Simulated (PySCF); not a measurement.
Gas-phase equilibrium of 1 mol NH3, 3.5 mol H2 at 1800 K and 0.00133 bar, among 8 species (NH, N2, H, H2, N2H2, N, NH3, NH2). Only gases are allowed; each row takes one source of thermochemistry for all species, and Cantera finds the minimum.

Computed with PySCF (xtb for GFN2) and rigid-rotor harmonic-oscillator thermochemistry at 1 bar. The comparison is the NASA 1993 polynomial table, which mixes measured and estimated data. † marks an energy on the PBE0/def2-TZVP geometry and frequencies; other levels use their own. MP2 freezes the core. 6-31G* has spherical d functions here. Open shells (unrestricted) among the columns below: NH (multiplicity 3), H (multiplicity 2), N (multiplicity 4); the rest are closed-shell singlets. GFN2 has no spin-polarisation term. B3LYP is the form with VWN-RPA correlation. MP2 isn't extrapolated to the basis-set limit. The harmonic model lacks anharmonicity and excited electronic states, which grow with temperature; levels with a mode under 35 cm⁻¹ are left out. The table's entry may be an old estimate for NH (not checked at source).

Molecules larger than those listed are left out. Table species left out: N2H4.

Mole fractions:

```tsv
thermochemistry	x H2	x H	x N2	x N	x NH3	x NH
table	0.90	0.0093	0.090	3.0e-10	1.0e-8	1.4e-10
B3LYP/def2-TZVP†	0.90	0.0091	0.090	2.8e-10	6.9e-9	3.2e-10
BLYP/def2-TZVP†	0.90	0.0100	0.090	6.6e-11	2.5e-9	1.2e-10
GFN2-xTB	0.91	0.0013	0.091	<1e-12	5.8e-6	<1e-12
HF/6-31G*	0.54	0.39	0.070	0.0058	5.0e-10	3.6e-6
MP2/def2-TZVPP†	0.89	0.022	0.090	3.0e-10	6.2e-9	4.6e-11
r2SCAN/def2-TZVP†	0.90	0.013	0.090	1.1e-9	1.3e-8	6.2e-10
```
The most sensitive of these is N: it spans a factor of 10^9.8 over these rows; at this temperature one factor of ten is RT ln 10 = 34 kJ/mol.
